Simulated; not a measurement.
Ta2+, configuration [Xe] 4f14 5d2.5 6p0.5 (fractional occupations, a model configuration). All-electron calculation, scalar-relativistic Kohn-Sham, exchange-only PBE, spin-polarised, spherical densities, point nucleus; open shells are filled with parallel spins first (spin-orbit coupling, left out, can overturn this in heavy ions). Program: a radial shooting solver on a logarithmic mesh with Libxc functionals.

Normalised radial functions P(r) = r R(r), r in bohr:

```
   r/bohr * 4f down, o 5d up (the largest magnitude, 1.27, reaches the edge; | marks zero, & curves that meet)
  0.00174                             &
 0.002745                             &
 0.004365                             &
 0.006943                             &
  0.01104                             &
  0.01756                             &
  0.02771                             *o
  0.04407                             * o
  0.07008                             |* o
   0.1115                             |   *o
   0.1773                             |  o        *
   0.2819                         o   |                     *
   0.4448                      o      |                          *
   0.7075                             | o                  *
    1.125                             |          *  o
    1.789                             |   *           o
    2.846                             |*       o
     4.49                             *  o
    7.141                             &
    11.36                             &
```

4f down: eigenvalue -40.873 eV, 0 radial nodes, <r> = 0.636 bohr, 90 % of the charge inside 1.06 bohr. 5d up: eigenvalue -19.880 eV, 2 radial nodes at r = 0.215, 0.649 bohr, <r> = 1.97 bohr, 90 % of the charge inside 3.04 bohr.

Time and hardware: the run behind this took 0.32 s (wall time) on one thread of Arm Neoverse V2. The host was shared with other jobs, which can slow a run.
